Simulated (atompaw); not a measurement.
## Scattering properties, PAW (atompaw) potential for actinium (Ac)

atompaw 4.2.0.5 input, output lines left out:

```
Ac 89
LDA-PW scalarrelativistic loggrid 2001 logderivrange -8 5 326
7 7 6 4 0 0
7 1 0
6 2 1
0 0 0
c
c
c
c
c
v
v
c
c
c
c
v
v
c
c
v
v
c
3
2.85 2.85 2.40 2.20
n
n
n
y
0.15
y
1.65
n
custom rrkj vanderbiltortho sinc
bessel
2.85
2.85
2.85
2.85
1.20
2.85
2.60
2.60
```

The phase is arctan(r·u′/u) with u = r·R(r), unwrapped; energies in Ry, scanned from -8 to 5 Ry. A pole is an energy at which the radial function vanishes at the test radius. The pseudo phase is shifted by a multiple of π to meet the all-electron one at the reference energy, and phase errors are pseudo minus all-electron; the curves can meet again beyond the range given. Levels narrower than the energy grid can be missing from the lists of poles. n/a: not evaluated, since a narrow level or a reset projector energy made the automatic matching unsafe.

```
channel  radius (bohr)  reference energy (Ry)  poles, all-electron  poles, pseudo  unbroken range about the reference energy with phases within 0.05 rad  phase error 1 Ry above the reference energy (rad)
      s           2.87                  -0.30          -2.83, 3.72    -2.83, 3.50                                                        the whole range                                             -0.014
      p           2.87                  -0.09                -0.99    -1.00, 2.32                                                              below 0.9                                             -0.044
      d           2.87                  -0.17                 1.43           1.55                                                                    n/a                                                n/a
      f           2.87                   0.15           0.30, 4.86           0.30                                                        the whole range                                             +0.001
```

Phases in the f channel:

```csv
E (Ry),all-electron,pseudo
-8.00,1.450,1.450
-7.52,1.446,1.447
-7.04,1.442,1.443
-6.56,1.438,1.438
-6.08,1.433,1.434
-5.60,1.427,1.428
-5.12,1.421,1.422
-4.64,1.414,1.415
-4.16,1.405,1.407
-3.68,1.395,1.397
-3.20,1.383,1.385
-2.72,1.368,1.371
-2.24,1.349,1.351
-1.76,1.322,1.325
-1.28,1.280,1.283
-0.80,1.196,1.200
-0.32,0.858,0.866
0.16,-1.417,-1.417
0.64,-1.740,-1.739
1.12,-1.895,-1.894
1.60,-2.131,-2.131
2.08,-2.809,-2.801
2.56,-3.962,-3.933
3.04,-4.384,-4.358
3.52,-4.541,-4.516
4.00,-4.624,-4.597
4.48,-4.679,-4.647
4.96,-4.721,-4.683
```

Timing: the atompaw run behind this took 8.3 s (wall time) on one thread (processor not recorded).
